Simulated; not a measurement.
Removal energies from the nobelium ion No10+, [Hg] 5f(5/2: 6, 7/2: 2) 6p(1/2: 2, 3/2: 2), by Delta-SCF beside the eigenvalue of the level emptied. Method: Dirac Kohn-Sham, PBE, spin-unpolarised, spherical densities, finite nucleus; Fermi nuclear charge, rms radius of each element as measured or else 0.836 A^(1/3) + 0.57 fm; computed with a radial shooting solver on a logarithmic mesh with Libxc functionals. Sub-shells are occupied by j as written (lower j first in brackets).

removed from,final configuration,Delta-SCF (eV),-eigenvalue (eV)
6p3/2,"[Hg] 5f(5/2: 6, 7/2: 2) 6p(1/2: 2, 3/2: 1)",172.21,163.86
5f7/2,"[Hg] 5f(5/2: 6, 7/2: 1) 6p(1/2: 2, 3/2: 2)",180.44,168.77
5f5/2,"[Hg] 5f(5/2: 5, 7/2: 2) 6p(1/2: 2, 3/2: 2)",183.77,171.97
6p1/2,"[Hg] 5f(5/2: 6, 7/2: 2) 6p(1/2: 1, 3/2: 2)",199.14,189.80

Cost: 5 timed runs behind this needed 0.25 s of wall time each, on one thread (processor not recorded).
